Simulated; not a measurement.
Consider the cleavage of the B–Si bond: `CB(C)[SiH3]` + CH₃SH → `CSB(C)C` + SiH₄.

Gas-phase electronic energies from the program, PBE0-D4/def2-TZVP geometries. CCSD(T)/CBS adds triple-zeta CCSD(T) − MP2 to the extrapolated MP2 energy (def2 sets, frozen cores). This one scheme is used for every species. DFT in def2-TZVPP. B3LYP here is the variant with VWN-RPA as its local correlation; programs differ in this. Each species was taken in one conformer, which may not be the lowest.

```
             level  ΔE (kcal/mol)  difference from CCSD(T)/CBS
       LDA (SPW92)          -28.8                         -0.2
            PBE-D4          -27.5                          1.1
         revPBE-D4          -28.0                          0.6
           BLYP-D4          -28.3                          0.3
         r2SCAN-D4          -28.9                         -0.3
            B97M-V          -28.1                          0.5
           PBE0-D4          -27.6                          1.0
          B3LYP-D4          -28.3                          0.3
        r2SCANh-D4          -28.8                         -0.2
        r2SCAN0-D4          -28.8                         -0.2
          BHLYP-D4          -28.5                          0.1
      CAM-B3LYP-D4          -28.3                          0.3
           ωB97X-V          -27.8                          0.8
           ωB97M-V          -28.7                         -0.1
            B2PLYP          -28.8                         -0.2
          PBE-QIDH          -29.0                         -0.4
               PBE          -26.8                          1.8
            revPBE          -25.8                          2.8
              BLYP          -26.8                          1.8
            r2SCAN          -28.7                         -0.1
              PBE0          -27.0                          1.6
             B3LYP          -27.2                          1.4
           r2SCANh          -28.6                          0.0
           r2SCAN0          -28.6                          0.0
             BHLYP          -27.8                          0.8
           LC-ωPBE          -27.0                          1.6
RPA@PBE/def2-TZVPP          -28.5                          0.1
       HF/def2-SVP          -28.3                          0.3
      MP2/def2-SVP          -32.5                         -3.9
     CCSD/def2-SVP          -30.0                         -1.4
  CCSD(T)/def2-SVP          -30.8                         -2.2
     HF/def2-TZVPP          -27.1                          1.5
    MP2/def2-TZVPP          -31.2                         -2.6
CCSD(T)/def2-TZVPP          -28.9                         -0.3
     HF/def2-QZVPP          -27.0                          1.6
    MP2/def2-QZVPP          -31.0                         -2.4
SCS-MP2/def2-QZVPP          -29.8                         -1.2
      HF/CBS(def2)          -26.9                          1.7
     MP2/CBS(def2)          -30.9                         -2.3
    CCSD/CBS(def2)          -27.8                          0.8
       CCSD(T)/CBS          -28.6                            0
```

Largest T1 diagnostic among the species: 0.012.

At CCSD(T), def2-SVP lies −2.2 kcal/mol from the extrapolated value and def2-TZVPP −0.3 kcal/mol. In def2-TZVPP, CCSD(T) changes the Hartree–Fock value by −1.8 kcal/mol (the triples alone add −0.8 kcal/mol) and MP2 changes it by −4.1 kcal/mol. From BLYP to BHLYP (50 % exact exchange), in def2-TZVPP and without D4, ΔE moves by −1.0 kcal/mol.

CCSD(T)/CBS has its own doubt, a few kJ/mol and more with outer-core shells, so smaller differences from it don't rank the levels.

Wall times of runs on species here (5 to 14 atoms): LC-wPBE/def2-TZVPP single point, 0.4 s on 4 threads; PBE0-D4/def2-TZVPP single point (4 runs), 0.35 to 3.1 s each on 2 to 4 threads; B3LYP-D4/def2-TZVPP single point (4 runs), 0.5 to 5 s each on 2 to 4 threads; r2SCANh-D4/def2-TZVPP single point (4 runs), 0.65 to 3.8 s each on 2 to 4 threads; CCSD(T)/def2-QZVPP single point (2 runs), 12 to 14 s each on 2 to 4 threads; PBE0-D4/def2-TZVP vibrational analysis (4 runs), 7.5 s to 5.2 min each on 2 to 4 threads. They ran on Arm Neoverse V2 or Intel Xeon 6975P-C (where recorded). Some hosts were shared, and the program was a development build.
